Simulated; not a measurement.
The multiplicity was assumed; other spin states weren't computed. def2 core potentials replace the inner electrons of Hf, Zr. The geometry has D2d symmetry (within 0.05 Å) and had no frequency check at the DFT level, so a distortion to lower symmetry isn't ruled out.

Species: Zr4Hf2O4(OH)4(HCO2)12, Hf opposite (charge 0, multiplicity 1).

Computed with PBE-D3(BJ)/def2-SVP. No frequencies were computed at this level.

Input:
```yaml
crystal:
  periodic: [false, false, false]
  atoms:
    - { symbol: Hf, position_ang: [2.4292, -0.0004, 0.0005] }
    - { symbol: Zr, position_ang: [0.0013, 2.4616, -0.0017] }
    - { symbol: Zr, position_ang: [-0.001, 0.0002, 2.4611] }
    - { symbol: Hf, position_ang: [-2.4283, 0.0011, -0.0011] }
    - { symbol: Zr, position_ang: [-0.0033, -2.4613, 0.0019] }
    - { symbol: Zr, position_ang: [0.0003, -0.0014, -2.4624] }
    - { symbol: O, position_ang: [1.5397, 1.5788, 1.5775] }
    - { symbol: H, position_ang: [2.1097, 2.1393, 2.1364] }
    - { symbol: O, position_ang: [1.0218, 1.0376, -1.0392] }
    - { symbol: O, position_ang: [1.0209, -1.0397, 1.0396] }
    - { symbol: O, position_ang: [1.5383, -1.5775, -1.5769] }
    - { symbol: H, position_ang: [2.1062, -2.1379, -2.1379] }
    - { symbol: O, position_ang: [-1.0214, 1.0403, 1.0389] }
    - { symbol: O, position_ang: [-1.538, 1.5785, -1.5794] }
    - { symbol: H, position_ang: [-2.107, 2.1391, -2.1392] }
    - { symbol: O, position_ang: [-1.5427, -1.5779, 1.5789] }
    - { symbol: H, position_ang: [-2.1112, -2.1379, 2.1398] }
    - { symbol: O, position_ang: [-1.0235, -1.0401, -1.041] }
    - { symbol: O, position_ang: [3.5584, 2.0204, -0.134] }
    - { symbol: O, position_ang: [1.9572, 3.6044, -0.0965] }
    - { symbol: C, position_ang: [3.1226, 3.1871, -0.287] }
    - { symbol: H, position_ang: [3.8683, 3.9456, -0.6192] }
    - { symbol: O, position_ang: [3.556, -0.1372, 2.0229] }
    - { symbol: O, position_ang: [1.9532, -0.0951, 3.6051] }
    - { symbol: C, position_ang: [3.1196, -0.285, 3.19] }
    - { symbol: H, position_ang: [3.8671, -0.6032, 3.9528] }
    - { symbol: O, position_ang: [3.5536, -2.0247, 0.1366] }
    - { symbol: O, position_ang: [1.95, -3.6063, 0.0992] }
    - { symbol: C, position_ang: [3.1171, -3.1916, 0.2859] }
    - { symbol: H, position_ang: [3.8652, -3.9546, 0.6025] }
    - { symbol: O, position_ang: [3.5578, 0.1299, -2.0203] }
    - { symbol: O, position_ang: [1.9572, 0.0937, -3.6051] }
    - { symbol: C, position_ang: [3.1226, 0.2831, -3.1872] }
    - { symbol: H, position_ang: [3.8683, 0.617, -3.9449] }
    - { symbol: O, position_ang: [-0.1538, 3.5771, 1.984] }
    - { symbol: O, position_ang: [-0.1542, 1.9862, 3.5753] }
    - { symbol: C, position_ang: [-0.3276, 3.1537, 3.1515] }
    - { symbol: H, position_ang: [-0.6582, 3.9071, 3.9047] }
    - { symbol: O, position_ang: [-1.9521, 3.6064, 0.0952] }
    - { symbol: O, position_ang: [-3.5546, 2.0241, 0.1348] }
    - { symbol: C, position_ang: [-3.1176, 3.1903, 0.2882] }
    - { symbol: H, position_ang: [-3.8632, 3.9507, 0.6168] }
    - { symbol: O, position_ang: [0.1578, 3.5746, -1.9886] }
    - { symbol: O, position_ang: [0.1564, 1.9823, -3.5785] }
    - { symbol: C, position_ang: [0.3352, 3.149, -3.1547] }
    - { symbol: H, position_ang: [0.6757, 3.8993, -3.9066] }
    - { symbol: O, position_ang: [-1.956, 0.0978, 3.6045] }
    - { symbol: O, position_ang: [-3.557, 0.1364, 2.0204] }
    - { symbol: C, position_ang: [-3.1212, 0.2894, 3.1871] }
    - { symbol: H, position_ang: [-3.8677, 0.6177, 3.9466] }
    - { symbol: O, position_ang: [0.1548, -1.9842, 3.5774] }
    - { symbol: O, position_ang: [0.156, -3.5762, 1.9873] }
    - { symbol: C, position_ang: [0.3304, -3.1517, 3.1544] }
    - { symbol: H, position_ang: [0.6691, -3.9027, 3.9066] }
    - { symbol: O, position_ang: [-3.5586, -2.0202, -0.1338] }
    - { symbol: O, position_ang: [-1.9582, -3.6051, -0.0949] }
    - { symbol: C, position_ang: [-3.1236, -3.1874, -0.2848] }
    - { symbol: H, position_ang: [-3.8708, -3.9468, -0.6115] }
    - { symbol: O, position_ang: [-3.5576, -0.1331, -2.0216] }
    - { symbol: O, position_ang: [-1.9555, -0.0994, -3.6046] }
    - { symbol: C, position_ang: [-3.1217, -0.2872, -3.188] }
    - { symbol: H, position_ang: [-3.8692, -0.6109, -3.9485] }
    - { symbol: O, position_ang: [-0.1604, -3.5761, -1.9838] }
    - { symbol: O, position_ang: [-0.1597, -1.9865, -3.5764] }
    - { symbol: C, position_ang: [-0.3326, -3.154, -3.1521] }
    - { symbol: H, position_ang: [-0.6697, -3.9066, -3.9034] }
basis:
  gaussian: { orbitals: def2-svp }
hamiltonian:
  xc: pbe
  dispersion: d3bj
relax:
  max_steps: 150
  f_tol: 0.02
scf:
  lower_state_search: light
```

Output:

```
[...]
9140 factors; their error is unknown
mean field evaluation 1: about -85761.3650 eV, gradient 2.4e2 eV
mean field evaluation 2: about -84880.3260 eV, gradient 6.7e2 eV
mean field evaluation 4: about -85855.8393 eV, gradient 6.5e1 eV
mean field evaluation 8: about -85863.9361 eV, gradient 1.7e0 eV
mean field evaluation 16: about -85863.5266 eV, gradient 1.2e-1 eV
mean field -85863.52661091 eV, -3155.4264025622 hartree, gradient 2.9e-5 eV, S^2 0.000000; 0 other end points of the search recorded, 0 dependent functions left out
reference -85863.52676113 eV, -3155.4264080828 hartree; 208, 208 occupied and 676, 676 virtual orbitals, 9140 factors
relax step   1: F+E_penalty+E_count = -85867.55717790 eV  Δ(F+E_penalty+E_count) = +0.000e0 eV  max|allowed force component| = 3.520e0 eV/Å  Δτ_max = 0.0000 Å  (43 SCF iters, accepted)
these checks for a lower state are left out or cut short: starts, cluster_reference, orbital_swaps, neighbouring_geometries, increment
9140 factors; their error is unknown
mean field evaluation 32: about -85865.6820 eV, gradient 8.3e-1 eV
mean field -85865.68470192 eV, -3155.5057109441 hartree, gradient 2.5e-5 eV, S^2 0.000000; 0 other end points of the search recorded, 0 dependent functions left out
reference -85865.68485129 eV, -3155.5057164333 hartree; 208, 208 occupied and 676, 676 virtual orbitals, 9140 factors
relax step   2: F+E_penalty+E_count = -85869.70678030 eV  Δ(F+E_penalty+E_count) = -2.150e0 eV  max|allowed force component| = 1.464e0 eV/Å  Δτ_max = 0.1949 Å  (43 SCF iters, accepted)
these checks for a lower state are left out or cut short: starts, cluster_reference, orbital_swaps, neighbouring_geometries, increment
9140 factors; their error is unknown
mean field -85865.46979820 eV, -3155.4978133781 hartree, gradient 3.3e-5 eV, S^2 0.000000; 0 other end points of the search recorded, 0 dependent functions left out
reference -85865.46994773 eV, -3155.4978188733 hartree; 208, 208 occupied and 676, 676 virtual orbitals, 9140 factors
relax step   3: F+E_penalty+E_count = -85869.50919752 eV  Δ(F+E_penalty+E_count) = +1.976e-1 eV  max|allowed force component| = 1.483e0 eV/Å  Δτ_max = 0.1942 Å  (44 SCF iters, rejected (line search))
these checks for a lower state are left out or cut short: starts, cluster_reference, orbital_swaps, neighbouring_geometries, increment
9140 factors; their error is unknown
mean field -85866.13366155 eV, -3155.5222099060 hartree, gradient 3.0e-5 eV, S^2 0.000000; 0 other end points of the search recorded, 0 dependent functions left out
reference -85866.13381105 eV, -3155.5222154003 hartree; 208, 208 occupied and 676, 676 virtual orbitals, 9140 factors
relax step   4: F+E_penalty+E_count = -85870.17099578 eV  Δ(F+E_penalty+E_count) = -4.642e-1 eV  max|allowed force component| = 4.586e-1 eV/Å  Δτ_max = 0.0947 Å  (45 SCF iters, accepted)
these checks for a lower state are left out or cut short: starts, cluster_reference, orbital_swaps, neighbouring_geometries, increment
9140 factors; their error is unknown
mean field -85866.36154748 eV, -3155.5305845595 hartree, gradient 2.5e-5 eV, S^2 0.000000; 0 other end points of the search recorded, 0 dependent functions left out
reference -85866.36169723 eV, -3155.5305900629 hartree; 208, 208 occupied and 676, 676 virtual orbitals, 9140 factors
relax step   5: F+E_penalty+E_count = -85870.40558441 eV  Δ(F+E_penalty+E_count) = -2.346e-1 eV  max|allowed force component| = 2.582e-1 eV/Å  Δτ_max = 0.0977 Å  (38 SCF iters, accepted)
these checks for a lower state are left out or cut short: starts, cluster_reference, orbital_swaps, neighbouring_geometries, increment
9140 factors; their error is unknown
mean field evaluation 64: about -85866.4899 eV, gradient 7.2e-4 eV
mean field -85866.48985454 eV, -3155.5352997569 hartree, gradient 1.8e-5 eV, S^2 0.000000; 0 other end points of the search recorded, 0 dependent functions left out
reference -85866.49000502 eV, -3155.5353052872 hartree; 208, 208 occupied and 676, 676 virtual orbitals, 9140 factors
relax step   6: F+E_penalty+E_count = -85870.52994239 eV  Δ(F+E_penalty+E_count) = -1.244e-1 eV  max|allowed force component| = 7.507e-2 eV/Å  Δτ_max = 0.1500 Å  (43 SCF iters, accepted)
these checks for a lower state are left out or cut short: starts, cluster_reference, orbital_swaps, neighbouring_geometries, increment
9140 factors; their error is unknown
mean field -85866.51177224 eV, -3155.5361052178 hartree, gradient 1.9e-5 eV, S^2 0.000000; 0 other end points of the search recorded, 0 dependent functions left out
reference -85866.51192308 eV, -3155.5361107611 hartree; 208, 208 occupied and 676, 676 virtual orbitals, 9140 factors
relax step   7: F+E_penalty+E_count = -85870.55040736 eV  Δ(F+E_penalty+E_count) = -2.046e-2 eV  max|allowed force component| = 2.501e-2 eV/Å  Δτ_max = 0.0820 Å  (36 SCF iters, accepted)
these checks for a lower state are left out or cut short: starts, cluster_reference, orbital_swaps, neighbouring_geometries, increment
9140 factors; their error is unknown
mean field -85866.41940718 eV, -3155.5327108643 hartree, gradient 3.0e-5 eV, S^2 0.000000; 0 other end points of the search recorded, 0 dependent functions left out
reference -85866.41955822 eV, -3155.5327164152 hartree; 208, 208 occupied and 676, 676 virtual orbitals, 9140 factors
relax step   8: F+E_penalty+E_count = -85870.45372553 eV  Δ(F+E_penalty+E_count) = +9.668e-2 eV  max|allowed force component| = 8.852e-1 eV/Å  Δτ_max = 0.0220 Å  (38 SCF iters, rejected (line search))
these checks for a lower state are left out or cut short: starts, cluster_reference, orbital_swaps, neighbouring_geometries, increment
9140 factors; their error is unknown
mean field -85866.51262837 eV, -3155.5361366797 hartree, gradient 2.1e-5 eV, S^2 0.000000; 0 other end points of the search recorded, 0 dependent functions left out
reference -85866.51277923 eV, -3155.5361422240 hartree; 208, 208 occupied and 676, 676 virtual orbitals, 9140 factors
relax step   9: F+E_penalty+E_count = -85870.55100816 eV  Δ(F+E_penalty+E_count) = -6.008e-4 eV  max|allowed force component| = 1.602e-2 eV/Å  Δτ_max = 0.0110 Å  (40 SCF iters, accepted)
9140 factors; their error is unknown
mean field evaluation 96: about -85866.3170 eV, gradient 1.8e1 eV
mean field -85866.51262836 eV, -3155.5361366797 hartree, gradient 2.2e-5 eV, S^2 0.000000; 1 other end points of the search recorded, 0 dependent functions left out
reference -85866.51277923 eV, -3155.5361422240 hartree; 208, 208 occupied and 676, 676 virtual orbitals, 9140 factors
Total energy: -85870.55115902 eV, -3155.6845499439 hartree
Atom 0 at     2.517205    -0.001663    -0.000010 Å, force     0.016017    -0.000099    -0.000116 eV/Å
Atom 1 at     0.001569     2.509111    -0.000989 Å, force     0.000120    -0.012904    -0.000069 eV/Å
Atom 2 at     0.000015     0.000958     2.509181 Å, force     0.000006    -0.000045    -0.012948 eV/Å
Atom 3 at    -2.517279     0.001542     0.000078 Å, force    -0.015914     0.000162     0.000146 eV/Å
Atom 4 at    -0.001630    -2.509208     0.000996 Å, force    -0.000097     0.012791    -0.000182 eV/Å
Atom 5 at    -0.000100    -0.001029    -2.509147 Å, force     0.000077    -0.000058     0.012872 eV/Å
Atom 6 at     1.415305     1.407139     1.406940 Å, force     0.001913     0.000503     0.000493 eV/Å
Atom 7 at     1.967640     1.973985     1.973595 Å, force    -0.004406    -0.001742    -0.001778 eV/Å
Atom 8 at     1.041127     1.040316    -1.041851 Å, force    -0.011019     0.002835    -0.002810 eV/Å
Atom 9 at     1.039827    -1.041712     1.041820 Å, force    -0.010862    -0.002797     0.002942 eV/Å
Atom 10 at     1.413441    -1.409026    -1.407022 Å, force     0.001720    -0.000403    -0.000475 eV/Å
Atom 11 at     1.964996    -1.976498    -1.973806 Å, force    -0.004265     0.001779     0.001702 eV/Å
Atom 12 at    -1.039877     1.042449     1.041055 Å, force     0.010939     0.002775     0.002910 eV/Å
Atom 13 at    -1.413597     1.407835    -1.408043 Å, force    -0.001816     0.000484    -0.000502 eV/Å
Atom 14 at    -1.965203     1.974898    -1.975193 Å, force     0.004373    -0.001800     0.001821 eV/Å
Atom 15 at    -1.415305    -1.406163     1.408148 Å, force    -0.001805    -0.000395     0.000399 eV/Å
Atom 16 at    -1.967607    -1.972545     1.975296 Å, force     0.004381     0.001708    -0.001684 eV/Å
Atom 17 at    -1.041240    -1.041226    -1.040977 Å, force     0.010983    -0.002836    -0.002772 eV/Å
Atom 18 at     3.579734     1.961718    -0.067201 Å, force    -0.000365     0.003653    -0.000160 eV/Å
Atom 19 at     1.974115     3.572924    -0.066588 Å, force    -0.002170     0.002889    -0.001445 eV/Å
Atom 20 at     3.171708     3.161674    -0.125074 Å, force     0.003490    -0.005921     0.001240 eV/Å
Atom 21 at     3.961201     3.948689    -0.230118 Å, force     0.001463     0.001206     0.002608 eV/Å
Atom 22 at     3.578524    -0.067846     1.964015 Å, force    -0.000503    -0.000168     0.003564 eV/Å
Atom 23 at     1.971938    -0.064749     3.574263 Å, force    -0.002314    -0.001519     0.002821 eV/Å
Atom 24 at     3.169753    -0.124093     3.163803 Å, force     0.003561     0.001469    -0.006033 eV/Å
Atom 25 at     3.958750    -0.228276     3.951421 Å, force     0.001580     0.002183     0.001284 eV/Å
Atom 26 at     3.577221    -1.966337     0.067081 Å, force    -0.000358    -0.003503     0.000152 eV/Å
Atom 27 at     1.969606    -3.575554     0.066207 Å, force    -0.002232    -0.002854     0.001570 eV/Å
Atom 28 at     3.167723    -3.165819     0.124492 Å, force     0.003452     0.005946    -0.001468 eV/Å
Atom 29 at     3.956279    -3.953865     0.228783 Å, force     0.001563    -0.001261    -0.002197 eV/Å
Atom 30 at     3.578523     0.063417    -1.964004 Å, force    -0.000360     0.000152    -0.003770 eV/Å
Atom 31 at     1.971935     0.062576    -3.574240 Å, force    -0.002373     0.001478    -0.002871 eV/Å
Atom 32 at     3.169797     0.120745    -3.163758 Å, force     0.003497    -0.001341     0.005981 eV/Å
Atom 33 at     3.958889     0.224941    -3.951290 Å, force     0.001329    -0.002716    -0.001252 eV/Å
Atom 34 at    -0.063274     3.576000     1.965477 Å, force    -0.000749     0.001976     0.000278 eV/Å
Atom 35 at    -0.064409     1.968268     3.574459 Å, force    -0.000676     0.000412     0.001957 eV/Å
Atom 36 at    -0.125761     3.166453     3.163934 Å, force     0.002169    -0.000494    -0.000428 eV/Å
Atom 37 at    -0.238115     3.954627     3.951424 Å, force     0.004182     0.000755     0.000732 eV/Å
Atom 38 at    -1.969645     3.575486     0.063786 Å, force     0.002289     0.002810     0.001621 eV/Å
Atom 39 at    -3.577281     1.966284     0.065820 Å, force     0.000472     0.003592     0.000257 eV/Å
Atom 40 at    -3.167741     3.165777     0.122692 Å, force    -0.003647    -0.005872    -0.001698 eV/Å
Atom 41 at    -3.956248     3.953863     0.227082 Å, force    -0.001516     0.001252    -0.002435 eV/Å
Atom 42 at     0.067917     3.574323    -1.968358 Å, force     0.000621     0.001969    -0.000133 eV/Å
Atom 43 at     0.066720     1.965295    -3.576042 Å, force     0.000724     0.000380    -0.001993 eV/Å
Atom 44 at     0.129920     3.163713    -3.166472 Å, force    -0.002321    -0.000328     0.000350 eV/Å
Atom 45 at     0.243655     3.951063    -3.954593 Å, force    -0.004357     0.000752    -0.000631 eV/Å
Atom 46 at    -1.971878     0.067658     3.574269 Å, force     0.002358     0.001496     0.002869 eV/Å
Atom 47 at    -3.578518     0.069273     1.964077 Å, force     0.000455     0.000227     0.003610 eV/Å
Atom 48 at    -3.169698     0.126788     3.163787 Å, force    -0.003465    -0.001417    -0.005966 eV/Å
Atom 49 at    -3.958655     0.232077     3.951303 Å, force    -0.001451    -0.002460     0.001291 eV/Å
Atom 50 at     0.064698    -1.965496     3.576002 Å, force     0.000539    -0.000269     0.001973 eV/Å
Atom 51 at     0.063703    -3.574509     1.968299 Å, force     0.000468    -0.001899     0.000238 eV/Å
Atom 52 at     0.126433    -3.163979     3.166407 Å, force    -0.001980     0.000391    -0.000446 eV/Å
Atom 53 at     0.239505    -3.951470     3.954479 Å, force    -0.004534    -0.000754     0.000721 eV/Å
Atom 54 at    -3.579781    -1.961875    -0.065602 Å, force     0.000302    -0.003616    -0.000130 eV/Å
Atom 55 at    -1.974187    -3.573103    -0.063547 Å, force     0.002244    -0.002864    -0.001467 eV/Å
Atom 56 at    -3.171778    -3.161892    -0.122368 Å, force    -0.003411     0.005928     0.001360 eV/Å
Atom 57 at    -3.961293    -3.948988    -0.226615 Å, force    -0.001445    -0.001242     0.002509 eV/Å
Atom 58 at    -3.578701    -0.064899    -1.963835 Å, force     0.000436    -0.000273    -0.003731 eV/Å
Atom 59 at    -1.972142    -0.065363    -3.574111 Å, force     0.002286    -0.001549    -0.002777 eV/Å
Atom 60 at    -3.170014    -0.122926    -3.163568 Å, force    -0.003513     0.001716     0.005882 eV/Å
Atom 61 at    -3.959147    -0.227102    -3.951054 Å, force    -0.001512     0.002284    -0.001253 eV/Å
Atom 62 at    -0.068213    -3.575961    -1.965519 Å, force    -0.000495    -0.001912    -0.000188 eV/Å
Atom 63 at    -0.066993    -1.968211    -3.574482 Å, force    -0.000647    -0.000234    -0.002023 eV/Å
Atom 64 at    -0.130228    -3.166300    -3.163956 Å, force     0.002187     0.000336     0.000392 eV/Å
Atom 65 at    -0.244033    -3.954277    -3.951438 Å, force     0.004379    -0.000743    -0.000718 eV/Å
Dipole moment:     0.000022     0.000091    -0.000015 e Å
```

Cost: around 40 core-minutes (rough).
